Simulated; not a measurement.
The gradient vanishes at this geometry of GaO4 (point group C3v).

```xyz
5

O      1.3303     0.0000     0.1911
O     -0.6651     1.1520     0.1912
O     -0.6651    -1.1520     0.1912
O      0.0001     0.0000     0.7959
Ga    -0.0001     0.0000    -1.3693
```
Charge 0, spin multiplicity 2.

**Question.** Is this stationary point a minimum or a saddle point for PBE-D3(BJ)/def2-TZVP, unrestricted as run? Give the evidence from the Hessian.

**Answer.** Minimum. Harmonic wavenumbers (cm⁻¹): 180, 180, 334, 515, 515, 556, 556, 683, 822. The finite-difference Hessian keeps the D3 coordination weights fixed. Another start of this set ends 2.86 eV lower at this level ([O][Ga]1[O]O[O]1; C2v). At this point <S²> = 0.75. The multiplicity was held at 2; other spin states were not compared, and one may lie lower.
